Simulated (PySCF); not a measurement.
# Static response to an electric field

Species: Au(CO)I, CAuIO (singlet state).
Geometry (PBE0-D3(BJ)/def2-SVP, Å), atoms numbered from 1 in this order:
```xyz
4
CAuIO angstrom
Au     0.0290   -0.0171   -0.6155
C     -0.0154   -0.0259    1.3102
O     -0.0311   -0.0343    2.4411
I      0.1008   -0.0132   -3.1661
```

Level: CAM-B3LYP/def2-SVPD (PySCF), static field, nuclei fixed, core orbitals frozen in the response. The polarisability tensor in these axes (au):

```
x    60.43   0.01  -1.82
y     0.01  60.39  -0.22
z    -1.82  -0.22 132.99
```

Q: Give the principal values, the mean and the anisotropy Δα = √{½[(α1 − α2)² + (α2 − α3)² + (α1 − α3)²]}.

A: Principal values 60.39, 60.39 and 133.03 au; mean 84.60 au = 12.54 Å³ = 13.95 × 10⁻⁴⁰ C²·m²/J; Δα = 72.65 au (86 % of the mean).

Q: What is the dipole moment, and where does it point?

A: (-0.11, -0.01, 3.99) D, 3.99 D in size, pointing from the negative to the positive side. Measured along this direction, the outermost atoms are I4 at the negative end and O3 at the positive end.

Q: In a dilute gas of rigid molecules at 500 K, how does the orientational term μ²/3kT compare with the electronic polarisability?

A: In Gaussian units μ²/3kT = 76.82 Å³ against 12.54 Å³, a ratio of 6.13; the Debye molar polarisation (4π/3)N_A(α + μ²/3kT) is 225.4 cm³/mol, leaving out the vibrational part.

Q: Form Σ f/ω² (atomic units) for the 10 lowest TDDFT singlets, given as eV and f, and set it beside the mean polarisability, which is this sum over all singlets: 4.24, 0.0000; 4.30, 0.0000; 4.30, 0.0000; 4.90, 0.2554; 5.30, 0.0230; 5.30, 0.0231; 5.49, 0.0372; 5.49, 0.0372; 6.10, 0.0000; 6.10, 0.0000.

A: They add up to 10.94 au, 12.9 % of the 84.60 au; the largest single term is 7.89 au, from the state at 4.90 eV. Terms in order: 0.00, 0.00, 0.00, 7.89, 0.61, 0.61, 0.92, 0.92, 0.00, 0.00 au. Higher excitations give the rest. The strengths listed sum to 0.376.

Q: What would n − 1 = 2πNα be for an ideal gas of these molecules at 350 K and 1 atm, electronic part alone?

A: N = p/kT = 2.0968 × 10¹⁹ cm⁻³, so n − 1 = 2π × N × 12.54 × 10⁻²⁴ cm³ = 1652 × 10⁻⁶ at long wavelengths.

Geometry: PBE0-D3(BJ)/def2-SVP; no solvent, vibrations or thermal averaging. Atoms past krypton carry effective core potentials; spin–orbit coupling is left out.

These values come from a run that also computed excited states and ΔSCF ions. On Intel Xeon 6975P-C, one thread, shared host with 192 logical CPUs at a one-minute load of 50, this took 17 s of wall time (with the writing of density and orbital grids) and 0.59 GiB of memory at its peak.
